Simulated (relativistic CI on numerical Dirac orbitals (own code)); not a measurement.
# One change at a time: Db67+

Base calculation: Dirac-Coulomb-Breit CI, KLI orbitals optimised for each configuration, a model potential for QED, unscaled Slater integrals.

CI space (outside the closed core [Ar] 3d10): 4s2.4p6.4d2, 4s2.4p6.4d.4f, 4s2.4p5.4d3, 4s2.4p5.4d2.4f, 4s.4p6.4d3, 4s.4p6.4d2.4f, 4s2.4p6.4f.5s, 4s2.4p6.4d.5s, 4s2.4p6.4d.5p, 4s2.4p6.4d.5d, 4s2.4p5.4d2.5s, 4s2.4p6.4d.5f, 4s2.4p6.4d.5g, 4s2.4p6.5s.5p, 4s.4p6.4d2.5s, 4s2.4p6.4d.6s, 4s2.4p6.4d.6d, 4s2.4p6.4d.6g, 4s2.4p6.4f2, 4s2.4p5.4f3, 4s.4p6.4f3, 4p6.4d4, 4p5.4d5, 4p5.4d4.4f, 4s2.4p6.4f.5p, 4s2.4p5.4f2.5p, 4s.4p6.4f2.5p, 4s2.4p6.5s2, 4s2.4p5.4f.5s2, 4s.4p6.4f.5s2, 4s2.4p6.5p2, 4s2.4p5.4f.5p2, 4s.4p6.4f.5p2, 4p6.4d3.5s, 4p5.4d4.5s, 4p5.4d3.4f.5s, 4s.4p6.4d.5s2, 4s.4p5.4d.4f.5s2, 4p6.4d.4f.5s2. Double excitations out of closed p, d and f shells are left out; levels of such configurations are missing from the list, as are those of other unlisted configurations, and high levels can miss mixing partners. These lack a partner that the ground configuration has and come out too high: 4s2.4p5.4d2.5s, 4s.4p6.4d2.5s.

The lowest level and the first level of each name with at least 55 % of one term (blank where a level has no safe partner in the second run):

| Level | Base (eV) | Shift (eV) |
| --- | --- | --- |
| 4s2.4p6.4d2 3F_2 | 0.000 | 0.000 |
| 4s2.4p6.4d2 3P_0 | 15.448 | -0.317 |
| 4s2.4p6.4d2 3F_3 | 114.893 | +1.890 |
| 4s2.4p6.4d2 3P_1 | 124.173 | +1.553 |
| 4s2.4p6.4d2 1G_4 | 124.191 | +2.177 |
| 4s2.4p6.4d2 3F_4 | 235.019 | +3.835 |
| 4s2.4p6.4d2 1S_0 | 256.311 | +3.206 |
| 4s2.4p6.4d.4f 3H°_4 | 442.050 | +3.116 |
| 4s2.4p5.4d3 3I°_7 | 517.431 | +5.824 |

At this charge energies of transitions that change n are usually good to better than 1 %, and those within a shell (Δn = 0) to a few per cent.

Problem. One thing was changed in a second run, which moved the levels as shown. Which?
A. only the first 3 configurations
B. configuration mixing switched off
C. Breit term removed
D. QED terms removed

Solution. C. Breit term removed. The Breit term mainly narrows fine-structure intervals, so removing it widens them.

LS names give the leading component of a level, which can be under half, so a name can repeat, a term be missing and a line seem to break the LS rules.

Run times: of two timed runs behind this, the shorter needed 12 s of wall time and the longer 15 s, on one thread of AMD EPYC 7R43 (Zen 3). The hosts were shared with other jobs, which can slow a run.
